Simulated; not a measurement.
Results of a calculation; reference values are marked as such.
Bk, 97 electrons, occupied as [Rn] 5f9 7s2.

Level of theory: scalar-relativistic Kohn-Sham, B86b exchange with PBE correlation, spin-polarised, spherical densities, finite nucleus; open shells are filled with parallel spins first (spin-orbit coupling, left out, can overturn this in heavy ions); Fermi nuclear charge, rms radius 5.82 fm (estimated from 0.836 A^(1/3) + 0.57 fm) (a radial shooting solver on a logarithmic mesh with Libxc functionals).

Energy parts (hartree):
total: -32050.1515
kinetic: 38543.9809
electron-nucleus: -81916.1431
Hartree: 11843.8705
exchange-correlation: -521.8598

Orbitals (lengths in bohr, moments of r in powers of bohr; <r^-3> diverges for s and p1/2):
| orbital | occ. | eigenvalue (hartree) | <1/r> | <r^-3> | <r^4> |
|---|---|---|---|---|---|
| 1s up | 1 | -4853.390 | 135.3 | - | 1.471e-07 |
| 1s down | 1 | -4853.390 | 135.3 | - | 1.471e-07 |
| 2s up | 1 | -926.3917 | 31.93 | - | 0.00001959 |
| 2s down | 1 | -926.3912 | 31.93 | - | 0.00001959 |
| 2p up | 3 | -754.8765 | 25.86 | 59700 | 0.00001886 |
| 2p down | 3 | -754.8759 | 25.86 | 59700 | 0.00001886 |
| 3s up | 1 | -237.8373 | 11.71 | - | 0.0006890 |
| 3s down | 1 | -237.8154 | 11.71 | - | 0.0006889 |
| 3p up | 3 | -190.7996 | 10.02 | 14790 | 0.0008568 |
| 3p down | 3 | -190.7764 | 10.02 | 14790 | 0.0008567 |
| 3d up | 5 | -153.1722 | 9.236 | 1561 | 0.0006666 |
| 3d down | 5 | -153.1540 | 9.237 | 1562 | 0.0006665 |
| 4s up | 1 | -62.41789 | 5.129 | - | 0.01354 |
| 4s down | 1 | -62.40410 | 5.128 | - | 0.01354 |
| 4p up | 3 | -47.07903 | 4.448 | 3999 | 0.01931 |
| 4p down | 3 | -47.06780 | 4.448 | 3998 | 0.01931 |
| 4d up | 5 | -32.76019 | 4.016 | 389.0 | 0.02389 |
| 4d down | 5 | -32.74765 | 4.016 | 388.9 | 0.02386 |
| 4f up | 7 | -18.01006 | 3.677 | 88.89 | 0.02529 |
| 4f down | 7 | -17.98945 | 3.677 | 88.88 | 0.02522 |
| 5s up | 1 | -14.16143 | 2.351 | - | 0.2288 |
| 5s down | 1 | -14.09374 | 2.357 | - | 0.2272 |
| 5p up | 3 | -9.30902 | 2.010 | 999.2 | 0.3838 |
| 5p down | 3 | -9.22092 | 2.016 | 1006 | 0.3807 |
| 5d up | 5 | -4.50374 | 1.682 | 80.77 | 0.7561 |
| 5d down | 5 | -4.39849 | 1.687 | 81.45 | 0.7526 |
| 5f up | 7 | -0.17385 | 1.103 | 8.873 | 9.269 |
| 5f down | 2 | -0.07338 | 1.073 | 8.504 | 16.38 |
| 6s up | 1 | -2.03482 | 0.9989 | - | 5.582 |
| 6s down | 1 | -1.93713 | 0.9898 | - | 5.801 |
| 6p up | 3 | -0.90249 | 0.7718 | 151.5 | 15.44 |
| 6p down | 3 | -0.83283 | 0.7571 | 143.9 | 16.81 |
| 7s up | 1 | -0.14966 | 0.3172 | - | 496.2 |
| 7s down | 1 | -0.14012 | 0.3070 | - | 563.1 |

The highest occupied level is 5f down at -1.997 eV. The electron density at the nucleus is 1.055e+07 e/bohr^3 (large components only).

Cost: the run behind this took 0.35 s of wall time on one thread (processor not recorded).
